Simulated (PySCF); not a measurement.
C4H11F3OSi2: full NMR table

```
Formula                               : C4H11F3OSi2
SMILES                                : CO[Si@@H]([C@@H](C)[SiH3])C(F)(F)F
Point group of the computed structure : C1
Degrees of unsaturation               : 0
Carbon signals                        : 4
Proton signals                        : 5
```

Structure with atom numbers: `[CH3:1][O:2][Si@@H:3]([C@@H:4]([CH3:5])[SiH3:6])[C:7]([F:8])([F:9])[F:10]`. Each H is labelled by its parent atom.

Rapidly exchanging positions averaged, relativity neglected, one conformer, isolated molecule. GIAO PBE0/pcSseg-1 shieldings; structure optimised with GFN2-xTB; PySCF 2.14.0 with density-fitted response routines.

Shifts are taken against calculated references (same method and geometry level): 1H (σref 31.72), 13C (σref 186.93), 29Si (σref 349.16) against TMS; 19F (σref 170.95) vs CFCl3; 17O (σref 336.08) vs H2O.

| carbon | δC, type | δH (multiplicity) | HMBC from (2–3 bonds) | span of the C tensor (ppm) |
| --- | --- | --- | --- | --- |
| C1 | 55.0, CH3 | 3.96 (s) | H(Si3) | 81 |
| C4 | 2.7, CH | 0.23 (m) | H(Si3), H(Si6), H(C5) | 16 |
| C5 | 12.9, CH3 | 1.34 (d) | H(Si3), H(Si6), H(C4) | 29 |
| C7 | 138.0, C | – | H(Si3), H(C4) | 10 |

Other nuclei:
```csv
atoms,nucleus,environment,δ (ppm),σ (ppm)
H(Si3),1H,"hydrogen on a silicon bonded to 2 C, O",4.95,26.76
H(Si6),1H,hydrogen on a silicon bonded to C,4.00,27.72
F8/F9/F10,19F,fluorine of a CF3 group,-77.7,248.7
Si3,29Si,"silicon bonded to 2 C, O, H",-15.4,364.5
Si6,29Si,"silicon bonded to C, 3 H",-65.5,414.7
O2,17O,"oxygen bonded to C, Si",3.1,333.0
```

1. Carbon types of the structure: 1 × C, 1 × CH, 2 × CH3, leaving 4 H on heteroatoms.
2. δC 138.0: CF3 carbon; 3 electronegative neighbours deshield it.
3. δC 55.0: methyl carbon bonded to O; deshielded by the electronegative neighbour.
4. δC 2.7: sp3 CH bonded to 2 Si; an electropositive neighbour leaves it electron-rich and shielded.
5. δH 3.96: hydrogen on a methyl carbon bonded to O; its carbon carries O, which withdraws density.
6. δH 0.23: hydrogen on an sp3 CH bonded to 2 Si; an electropositive neighbour shields it, as in TMS itself.

Splittings by 19F in the carbon and heteronuclear signals aren't shown, as no couplings were computed. Shifts are as computed. Against solution values, carbons near 30 ppm lie about +3 ppm off and those near 130 ppm about +5 ppm. Of 1211 compounds with measured shifts, 218 miss one by over three times the rms of a fit or turn the order of signals round; such compounds aren't used in these exercises. Unscaled 19F shifts against computed CFCl3 carry errors that often reach 10 to 50 ppm. Experimental scales use liquid or dissolved standards, which lie at an offset from isolated H2O (liquid H2O: subtract about 36 ppm). No couplings were computed; multiplicities are counted from neighbouring protons, with m where these are inequivalent, close in shift, in a saturated or five-membered ring or joined by F or P, and br s for small geminal =CH2 splittings.

Cost: the PBE0/pcSseg-1 NMR shielding run behind this (21 atoms in its input) took 2.5 min of wall time on one thread of AMD EPYC 7571, with a peak memory of 1.1 GiB. The host was shared with other jobs.
